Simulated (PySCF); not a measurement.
PySCF job for B(All)(H)2 (C₃H₇B), SMILES C=CCB, ωB97X/def2-TZVP. Geometry optimised at PBE0-D3(BJ)/def2-SVP. This is a generated structure with no PubChem entry under its InChIKey; it may be hypothetical. The values are those of a single conformer.

```python
import numpy as np
from pyscf import gto, scf, dft, lo
from pyscf.data import radii
from pyscf.prop.polarizability import rks as pol

mol = gto.M(
    atom='''
    B     0.84776103    0.24663123    1.74868624
    C     0.07437655   -0.50617085    0.62906021
    C    -0.50752953    0.29535410   -0.48744147
    C    -0.34515728    0.03944971   -1.78652342
    H    -0.75226177   -0.89053082    1.28215567
    H     0.58530142   -1.41528716    0.27361423
    H    -1.08954950    1.17746384   -0.19091999
    H     0.23237829   -0.82441957   -2.13226235
    H    -0.77964544    0.68603002   -2.55305923
    H     1.58775649   -0.36068870    2.48892895
    H     0.64707689    1.42247861    1.95753961
    ''',
    basis='def2-TZVP',
    charge=0,
    spin=0,
    max_memory=1600,
    verbose=4,
)
mf = dft.RKS(mol, xc='wb97x').density_fit(auxbasis='def2-universal-jkfit')
mf.grids.level = 3
mf.conv_tol = 1e-10
mf.max_cycle = 100
mf.kernel()
mf.analyze()

# [left out here: the lines that compute and print the populations, bond orders and multipoles]
```

Program output:

```
[...]
MO #74  energy= 1.42395893262179   occ= 0
MO #75  energy= 1.53088538415488   occ= 0
MO #76  energy= 1.59178602913373   occ= 0
MO #77  energy= 1.61043028420455   occ= 0
MO #78  energy= 1.62788337477355   occ= 0
MO #79  energy= 1.66454437415642   occ= 0
MO #80  energy= 1.6727521356249    occ= 0
MO #81  energy= 1.71450990860752   occ= 0
MO #82  energy= 1.72744384889724   occ= 0
MO #83  energy= 1.75376439931513   occ= 0
MO #84  energy= 1.80256311955003   occ= 0
MO #85  energy= 1.83498810098451   occ= 0
MO #86  energy= 1.8575127497891    occ= 0
MO #87  energy= 1.86510748150149   occ= 0
MO #88  energy= 1.8826217845039    occ= 0
MO #89  energy= 1.89686079526197   occ= 0
MO #90  energy= 1.91031449392892   occ= 0
MO #91  energy= 1.93782006416434   occ= 0
MO #92  energy= 1.94722027458205   occ= 0
MO #93  energy= 1.98073753073845   occ= 0
MO #94  energy= 2.00018704565669   occ= 0
MO #95  energy= 2.01600773661038   occ= 0
MO #96  energy= 2.05749274730763   occ= 0
MO #97  energy= 2.09100424519223   occ= 0
MO #98  energy= 2.1257698235057    occ= 0
MO #99  energy= 2.18233415895627   occ= 0
MO #100 energy= 2.21595573975484   occ= 0
MO #101 energy= 2.32201191584453   occ= 0
MO #102 energy= 2.3385324264113    occ= 0
MO #103 energy= 2.34318448245798   occ= 0
MO #104 energy= 2.37642266145452   occ= 0
MO #105 energy= 2.39270983559316   occ= 0
MO #106 energy= 2.42521763677615   occ= 0
MO #107 energy= 2.45512781277493   occ= 0
MO #108 energy= 2.49356446530844   occ= 0
MO #109 energy= 2.53406466401902   occ= 0
MO #110 energy= 2.53974152737863   occ= 0
MO #111 energy= 2.62443020234813   occ= 0
MO #112 energy= 2.64182737396335   occ= 0
MO #113 energy= 2.67717598055742   occ= 0
MO #114 energy= 2.68773377952435   occ= 0
MO #115 energy= 2.70190809910279   occ= 0
MO #116 energy= 2.75749475028208   occ= 0
MO #117 energy= 2.77017384217905   occ= 0
MO #118 energy= 2.7950925113309    occ= 0
MO #119 energy= 2.82394678727821   occ= 0
MO #120 energy= 2.90399399261196   occ= 0
MO #121 energy= 2.94797584905633   occ= 0
MO #122 energy= 2.9629224946008    occ= 0
MO #123 energy= 3.00677080888217   occ= 0
MO #124 energy= 3.02735119997722   occ= 0
MO #125 energy= 3.06170327401487   occ= 0
MO #126 energy= 3.09927823022695   occ= 0
MO #127 energy= 3.10965528468221   occ= 0
MO #128 energy= 3.12761717136103   occ= 0
MO #129 energy= 3.15374188781572   occ= 0
MO #130 energy= 3.19734604592096   occ= 0
MO #131 energy= 3.20515154598923   occ= 0
MO #132 energy= 3.24163385934969   occ= 0
MO #133 energy= 3.27109770179977   occ= 0
MO #134 energy= 3.3050208742528    occ= 0
MO #135 energy= 3.34613810811412   occ= 0
MO #136 energy= 3.39133410071623   occ= 0
MO #137 energy= 3.42233254919896   occ= 0
MO #138 energy= 3.4472616812762    occ= 0
MO #139 energy= 3.47092768098884   occ= 0
MO #140 energy= 3.49562433690893   occ= 0
MO #141 energy= 3.51958394751134   occ= 0
MO #142 energy= 3.56389805201735   occ= 0
MO #143 energy= 3.6332280510941    occ= 0
MO #144 energy= 3.68402209973511   occ= 0
MO #145 energy= 3.71397969159451   occ= 0
MO #146 energy= 3.79360293077259   occ= 0
MO #147 energy= 3.8464045404451    occ= 0
MO #148 energy= 3.90173797060434   occ= 0
MO #149 energy= 3.96998962574519   occ= 0
MO #150 energy= 4.02722130038491   occ= 0
MO #151 energy= 4.03542951841308   occ= 0
MO #152 energy= 4.18909446485289   occ= 0
MO #153 energy= 4.276203384436     occ= 0
MO #154 energy= 4.33245403351818   occ= 0
MO #155 energy= 4.48496153533426   occ= 0
MO #156 energy= 4.52432927415872   occ= 0
MO #157 energy= 4.59875690775431   occ= 0
MO #158 energy= 4.67153030188808   occ= 0
MO #159 energy= 4.78353338455067   occ= 0
MO #160 energy= 4.81129617018881   occ= 0
MO #161 energy= 4.96632629890032   occ= 0
MO #162 energy= 5.16989850548536   occ= 0
MO #163 energy= 14.7438061860729   occ= 0
MO #164 energy= 22.160936248461    occ= 0
MO #165 energy= 22.4657161654879   occ= 0
MO #166 energy= 22.7404883399617   occ= 0
 ** Mulliken pop on meta-lowdin orthogonal AOs  **
 ** Mulliken pop  **
pop of  0 B 1s            1.99978
pop of  0 B 2s            0.91751
pop of  0 B 3s            0.00307
pop of  0 B 4s            0.00014
pop of  0 B 5s            0.00015
pop of  0 B 2px           0.43792
pop of  0 B 2py           0.93283
pop of  0 B 2pz           0.63110
pop of  0 B 3px           0.00362
pop of  0 B 3py           0.00633
pop of  0 B 3pz           0.00504
pop of  0 B 4px           0.00016
pop of  0 B 4py           0.00022
pop of  0 B 4pz           0.00041
pop of  0 B 3dxy          0.00152
pop of  0 B 3dyz          0.00155
pop of  0 B 3dz^2         0.00081
pop of  0 B 3dxz          0.00138
pop of  0 B 3dx2-y2       0.00100
pop of  0 B 4dxy          0.00012
pop of  0 B 4dyz          0.00017
pop of  0 B 4dz^2         0.00016
pop of  0 B 4dxz          0.00021
pop of  0 B 4dx2-y2       0.00026
pop of  0 B 4f-3          0.00023
pop of  0 B 4f-2          0.00027
pop of  0 B 4f-1          0.00014
pop of  0 B 4f+0          0.00007
pop of  0 B 4f+1          0.00013
pop of  0 B 4f+2          0.00013
pop of  0 B 4f+3          0.00005
pop of  1 C 1s            1.99991
pop of  1 C 2s            0.98981
pop of  1 C 3s            0.00194
pop of  1 C 4s            0.00086
pop of  1 C 5s            0.00003
pop of  1 C 2px           1.11119
pop of  1 C 2py           1.11157
pop of  1 C 2pz           1.07809
pop of  1 C 3px           0.00143
pop of  1 C 3py           0.00214
pop of  1 C 3pz           0.00234
pop of  1 C 4px           0.00021
pop of  1 C 4py           0.00031
pop of  1 C 4pz           0.00036
pop of  1 C 3dxy          0.00073
pop of  1 C 3dyz          0.00110
pop of  1 C 3dz^2         0.00049
pop of  1 C 3dxz          0.00135
pop of  1 C 3dx2-y2       0.00043
pop of  1 C 4dxy          0.00023
pop of  1 C 4dyz          0.00021
pop of  1 C 4dz^2         0.00031
pop of  1 C 4dxz          0.00020
pop of  1 C 4dx2-y2       0.00013
pop of  1 C 4f-3          0.00005
pop of  1 C 4f-2          0.00111
pop of  1 C 4f-1          0.00025
pop of  1 C 4f+0          0.00009
pop of  1 C 4f+1          0.00009
pop of  1 C 4f+2          0.00029
pop of  1 C 4f+3          0.00018
pop of  2 C 1s            1.99991
pop of  2 C 2s            0.98430
pop of  2 C 3s            0.00325
pop of  2 C 4s            0.00021
pop of  2 C 5s            0.00008
pop of  2 C 2px           0.99530
pop of  2 C 2py           1.03392
pop of  2 C 2pz           1.04131
pop of  2 C 3px           0.00370
pop of  2 C 3py           0.00354
pop of  2 C 3pz           0.00419
pop of  2 C 4px           0.00046
pop of  2 C 4py           0.00038
pop of  2 C 4pz           0.00060
pop of  2 C 3dxy          0.00125
pop of  2 C 3dyz          0.00138
pop of  2 C 3dz^2         0.00165
pop of  2 C 3dxz          0.00142
pop of  2 C 3dx2-y2       0.00026
pop of  2 C 4dxy          0.00016
pop of  2 C 4dyz          0.00028
pop of  2 C 4dz^2         0.00038
pop of  2 C 4dxz          0.00016
pop of  2 C 4dx2-y2       0.00006
pop of  2 C 4f-3          0.00015
pop of  2 C 4f-2          0.00024
pop of  2 C 4f-1          0.00038
pop of  2 C 4f+0          0.00075
pop of  2 C 4f+1          0.00025
pop of  2 C 4f+2          0.00005
pop of  2 C 4f+3          0.00035
pop of  3 C 1s            1.99991
pop of  3 C 2s            1.01547
pop of  3 C 3s            0.00321
pop of  3 C 4s            0.00041
pop of  3 C 5s            0.00006
pop of  3 C 2px           1.06870
pop of  3 C 2py           1.08893
pop of  3 C 2pz           1.07681
pop of  3 C 3px           0.00435
pop of  3 C 3py           0.00395
pop of  3 C 3pz           0.00517
pop of  3 C 4px           0.00057
pop of  3 C 4py           0.00036
pop of  3 C 4pz           0.00078
pop of  3 C 3dxy          0.00155
pop of  3 C 3dyz          0.00108
pop of  3 C 3dz^2         0.00234
pop of  3 C 3dxz          0.00093
pop of  3 C 3dx2-y2       0.00032
pop of  3 C 4dxy          0.00004
pop of  3 C 4dyz          0.00036
pop of  3 C 4dz^2         0.00009
pop of  3 C 4dxz          0.00021
pop of  3 C 4dx2-y2       0.00001
pop of  3 C 4f-3          0.00015
pop of  3 C 4f-2          0.00040
pop of  3 C 4f-1          0.00040
pop of  3 C 4f+0          0.00061
pop of  3 C 4f+1          0.00022
pop of  3 C 4f+2          0.00007
pop of  3 C 4f+3          0.00033
pop of  4 H 1s            0.84375
pop of  4 H 2s            0.00383
pop of  4 H 3s            0.00205
pop of  4 H 2px           0.00056
pop of  4 H 2py           0.00027
pop of  4 H 2pz           0.00023
pop of  5 H 1s            0.87373
pop of  5 H 2s            0.00383
pop of  5 H 3s            0.00214
pop of  5 H 2px           0.00021
pop of  5 H 2py           0.00054
pop of  5 H 2pz           0.00010
pop of  6 H 1s            0.88401
pop of  6 H 2s            0.00460
pop of  6 H 3s            0.00234
pop of  6 H 2px           0.00035
pop of  6 H 2py           0.00065
pop of  6 H 2pz           0.00012
pop of  7 H 1s            0.88305
pop of  7 H 2s            0.00438
pop of  7 H 3s            0.00221
pop of  7 H 2px           0.00037
pop of  7 H 2py           0.00060
pop of  7 H 2pz           0.00014
pop of  8 H 1s            0.87400
pop of  8 H 2s            0.00485
pop of  8 H 3s            0.00231
pop of  8 H 2px           0.00027
pop of  8 H 2py           0.00037
pop of  8 H 2pz           0.00045
pop of  9 H 1s            0.98936
pop of  9 H 2s            0.00299
pop of  9 H 3s            0.00073
pop of  9 H 2px           0.00053
pop of  9 H 2py           0.00034
pop of  9 H 2pz           0.00053
pop of  10 H 1s           0.99232
pop of  10 H 2s           0.00277
pop of  10 H 3s           0.00073
pop of  10 H 2px          0.00004
pop of  10 H 2py          0.00132
pop of  10 H 2pz          0.00006
 [note: PySCF takes these on meta-Lowdin orbitals]
 ** Mulliken atomic charges  **
charge of    0B =      0.05354
charge of    1C =     -0.30743
charge of    2C =     -0.08032
charge of    3C =     -0.27777
charge of    4H =      0.14931
charge of    5H =      0.11945
charge of    6H =      0.10794
charge of    7H =      0.10924
charge of    8H =      0.11776
charge of    9H =      0.00553
charge of   10H =      0.00276
Dipole moment(X, Y, Z, Debye): -0.28604, -0.39117,  0.08976
Mulliken charges [ 0.0119 -0.2369 -0.1061 -0.3064  0.1336  0.1275  0.1307  0.1207  0.1265
  0.0007 -0.0022] spin [0. 0. 0. 0. 0. 0. 0. 0. 0. 0. 0.]
lowdin charges [-0.2003 -0.2456 -0.1936 -0.2255  0.203   0.1627  0.1475  0.1215  0.1226
  0.053   0.0547] spin [0. 0. 0. 0. 0. 0. 0. 0. 0. 0. 0.]
meta_lowdin charges [ 0.0535 -0.3074 -0.0803 -0.2778  0.1493  0.1195  0.1079  0.1092  0.1178
  0.0055  0.0028] spin [0. 0. 0. 0. 0. 0. 0. 0. 0. 0. 0.]
IAO charges [ 9.930e-02 -4.092e-01 -1.095e-01 -3.310e-01  1.775e-01  1.491e-01
  1.373e-01  1.370e-01  1.467e-01  3.100e-03 -2.000e-04] spin [0. 0. 0. 0. 0. 0. 0. 0. 0. 0. 0.]
bond order B1-C2: Mayer 1.047, Wiberg (Lowdin) 1.361
bond order B1-C3: Mayer 0.017, Wiberg (Lowdin) 0.208
bond order C2-C3: Mayer 0.969, Wiberg (Lowdin) 1.225
bond order C2-C4: Mayer 0.013, Wiberg (Lowdin) 0.228
bond order C3-C4: Mayer 1.939, Wiberg (Lowdin) 2.184
bond order B1-H5: Mayer 0.070, Wiberg (Lowdin) 0.178
bond order C2-H5: Mayer 0.893, Wiberg (Lowdin) 0.731
bond order B1-H6: Mayer 0.008, Wiberg (Lowdin) 0.115
bond order C2-H6: Mayer 0.968, Wiberg (Lowdin) 0.803
bond order C3-H7: Mayer 0.947, Wiberg (Lowdin) 0.822
bond order C4-H7: Mayer 0.010, Wiberg (Lowdin) 0.112
bond order C3-H8: Mayer -0.012, Wiberg (Lowdin) 0.114
bond order C4-H8: Mayer 0.976, Wiberg (Lowdin) 0.891
bond order C3-H9: Mayer -0.007, Wiberg (Lowdin) 0.119
bond order C4-H9: Mayer 0.976, Wiberg (Lowdin) 0.895
bond order B1-H10: Mayer 0.992, Wiberg (Lowdin) 0.926
bond order B1-H11: Mayer 0.996, Wiberg (Lowdin) 0.924
dipole / D [-0.286  -0.3912  0.0898] traceless quadrupole (Buckingham) / D A [[-0.3421 -1.8447 -2.7779]
 [-1.8447  0.3823 -1.0875]
 [-2.7779 -1.0875 -0.0403]]
ESP charges [ 0.3419 -0.135  -0.0091 -0.6066  0.0738  0.0674  0.1039  0.2275  0.2167
 -0.1459 -0.1347]
Isotropic polarizability 51.5038725007
Polarizability anisotropy 23.6941762271
 [note: both in bohr^3; PySCF takes this anisotropy from the diagonal elements only, so it depends on the axes. The off-diagonal elements (xy -2.98, xz 5.08, yz 1.96) make the rotationally invariant anisotropy larger]
```

Self-consistency was reached.

Cost: very roughly 40 core-seconds.
